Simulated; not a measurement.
`O=C(S)O[SiH3]` → C• + 4 H• + 2 O• + S• + Si•  (atomization)

Program: an electronic-structure code. Geometries: PBE0-D4/def2-TZVP. ΔE: electronic, gas phase. CCSD(T)/CBS is the MP2 limit (def2-TZVPP, def2-QZVPP) plus CCSD(T) − MP2 in def2-TZVPP, frozen cores. This one scheme is used for every species, atoms too. Functionals use def2-TZVPP. HSE06 is defined as in plane-wave codes. Open shells (•) are unrestricted, without spin–orbit coupling. Spin–orbit coupling would lower the free atoms: a little for C, O, S, Si. Each species was taken in one conformer, which may not be the lowest.

Problem. What is ΔE at CCSD(T)/CBS? (Best estimate.)

Solution. Computed: +34.46 eV.

Problem. What do these levels give: LDA (SPW92), B97M-V, HSE06-D4, BHLYP-D4, PBE-QIDH, PBE, r2SCANh, LC-ωPBE, CCSD/def2-SVP, MP2/def2-QZVPP, HF/CBS(def2), MP2/CBS(def2)? (Estimate.)

Solution. The program gave: LDA (SPW92) 40.35, B97M-V 34.64, HSE06-D4 34.36, BHLYP-D4 32.89, PBE-QIDH 34.01, PBE 35.16, r2SCANh 34.24, LC-ωPBE 34.17, CCSD/def2-SVP 31.57, MP2/def2-QZVPP 34.96, HF/CBS(def2) 23.68, MP2/CBS(def2) 35.39 eV.

Largest T1 diagnostic among the species: 0.015.

In def2-TZVPP, CCSD(T) changes the Hartree–Fock value by +9.77 eV (the triples alone add +0.72 eV) and MP2 changes it by +10.71 eV; breaking electron pairs costs correlation energy, which Hartree–Fock lacks. From PBE to PBE0 (25 % exact exchange), in def2-TZVPP and without D4, ΔE moves by −1.02 eV: exact exchange takes away binding that semilocal exchange gives to molecules.

For atomizations the MP2-based limit and the directly extrapolated one differ by several kJ/mol either way, and by 10 to 25 for some Ge, Se and Sn compounds, so smaller differences from it don't rank the levels.

Wall-clock times of runs on species here (9 atoms): LC-wPBE/def2-TZVPP single point, 2 s; BHLYP-D4/def2-TZVPP single point, 2.5 s; CCSD(T)/def2-SVP single point, 2.8 s; MP2/def2-QZVPP single point, 14 s; PBE0-D4/def2-TZVP relaxation, 23 s; PBE0-D4/def2-TZVP vibrational analysis, 92 s. They ran on 4 threads of Arm Neoverse V2. The hosts were shared, and the program was a development build.
